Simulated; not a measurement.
Problem. Coherent X-ray form factor from a spherical all-electron density. Method: Dirac Kohn-Sham, PBE, spin-unpolarised, spherical densities, finite nucleus; Fermi nuclear charge, rms radius of each element as measured or else 0.836 A^(1/3) + 0.57 fm; computed with a radial shooting solver on a logarithmic mesh with Libxc functionals.

| sin(theta)/lambda (1/angstrom) | f0 (electrons) |
|---|---|
| 0.05 | 54.906 |
| 0.1 | 54.625 |
| 0.15 | 54.162 |
| 0.2 | 53.524 |
| 0.25 | 52.720 |
| 0.3 | 51.763 |
| 0.4 | 49.445 |
| 0.5 | 46.698 |
| 0.6 | 43.664 |
| 0.8 | 37.288 |
| 1 | 31.270 |
| 1.25 | 25.108 |
| 1.5 | 20.714 |
| 2 | 15.832 |

The species is in the configuration that NIST lists as its ground one. Which atom or ion scatters so?

Solution. The polonium ion Po29+, [Kr] 4d10 4f9. Extrapolating in s^2 from the first two rows gives f0(0) = 55.0, near the electron count 55; among species with that count, the fall with angle is slower the higher Z, and the table is that of Z = 84.

Cost: the calculation behind this took 0.13 s on one thread (processor not recorded).
